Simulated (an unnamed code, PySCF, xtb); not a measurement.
Constitutional and geometric isomers with formula CH6O2Si. Gas-phase values, no solvent. One relaxed conformer stands for each flexible species; it need not be the lowest. Strings in code marks are SMILES.

Quantity: electronic energy of isomers of CH6O2Si relative to `C[SiH](O)O` (O–Si–O–H torsion 118°, O–Si–O–H torsion -51°), in kJ/mol.

Level 1: ωB97X-D3(BJ)/def2-TZVP // B3LYP-D3(BJ)/def2-TZVP (PySCF)
Level 2: frozen-core MP2/cc-pVTZ // B3LYP-D3(BJ)/def2-TZVP (unnamed code)
Level 3: HF/cc-pVTZ // B3LYP-D3(BJ)/def2-TZVP (unnamed code)
Level 4: GFN2-xTB (xtb)

| species | level 1 | level 2 | level 3 | level 4 |
|---|---|---|---|---|
| `OCO[SiH3]` (H–O–C–O torsion -66°, O–C–O–Si torsion -57°) | 252.6 | 266.0 | 242.9 | 111.2 |
| `OC(O)[SiH3]` (H–O–C–Si torsion 176°, Si–C–O–H torsion 58°) | 364.0 | 381.0 | 374.3 | 282.8 |
| `OC[SiH2]O` | 225.3 | 236.6 | 231.4 | 166.4 |
